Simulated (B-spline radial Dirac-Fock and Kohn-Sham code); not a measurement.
The computed values come from an atomic code on a B-spline grid: Dirac-Fock energy differences between relaxed states, corrected for Breit and QED terms. Free atoms and ions in their tabulated ground configurations, energies from the vacuum level.

Problem. Order these levels by binding energy, lowest first.
A. Sr⁷⁺ 4s
B. Hg²⁺ 4f5/2
C. Sm⁵⁺ 4f
D. Md⁵⁺ 6p1/2
E. Es 5d3/2
F. Tc²⁺ 4s

Solution. C (82.50 eV), F (103.3 eV), D (105.7 eV), B (129.2 eV), A (139.4 eV), E (151.8 eV).
